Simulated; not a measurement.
CH$_{6}$FNO$_{2}$Si (`NC(O)(F)[SiH2]O`). Total charge 0; spin multiplicity 1. Geometry: relaxed with PBE0-D4/def2-TZVP. It is one conformer, not always the lowest.

```xyz
12

N     0.842    1.066    1.279
C    -0.174    0.523    0.456
O    -1.138   -0.143    1.206
F    -0.807    1.608   -0.162
Si    0.527   -0.584   -0.938
O    -0.753   -1.448   -1.528
H     1.322    0.327    1.777
H     0.431    1.697    1.962
H    -1.714   -0.632    0.604
H     1.489   -1.545   -0.346
H     1.159    0.243   -1.995
H    -1.183   -1.114   -2.316
```

(1) What is the dipole moment at PBE/def2-TZVPP? (Estimate.)

(2) And with r2SCAN, B3LYP, ωB97M-V? (Best estimate.)

(3) Give the Mulliken charges with PBE, ωB97M-V, B3LYP in def2-TZVPP. (An estimate is asked.)

Results:

(1) The calculation gave: 1.17 D, with components (-0.07, -0.98, -0.63) D in this frame, pointing from negative to positive charge.

(2) The calculation gave: r2SCAN 1.24 D, B3LYP 1.30 D, ωB97M-V 1.33 D.

(3) Computed: 
| atom | PBE | ωB97M-V | B3LYP |
| --- | --- | --- | --- |
| N1 | -0.30 | -0.26 | -0.30 |
| C2 | 0.17 | 0.19 | 0.26 |
| O3 | -0.25 | -0.28 | -0.30 |
| F4 | -0.19 | -0.22 | -0.24 |
| Si5 | 0.38 | 0.41 | 0.47 |
| O6 | -0.38 | -0.41 | -0.42 |
| H7 | 0.16 | 0.13 | 0.15 |
| H8 | 0.14 | 0.11 | 0.13 |
| H9 | 0.20 | 0.19 | 0.20 |
| H10 | -0.07 | -0.03 | -0.08 |
| H11 | -0.07 | -0.03 | -0.07 |
| H12 | 0.20 | 0.19 | 0.20 |

B3LYP here is the variant with VWN-RPA as its local correlation; programs differ in this.

Wall times of runs on this molecule (12 atoms): PBE0-D4/def2-TZVPP single point, 8 s; wB97M-V/def2-TZVPP single point, 23 s; PBE0-D4/def2-TZVP relaxation, 1.8 min. They ran on 4 threads of Intel Xeon at 2.5 GHz. The hosts were shared, and the program was a development build.
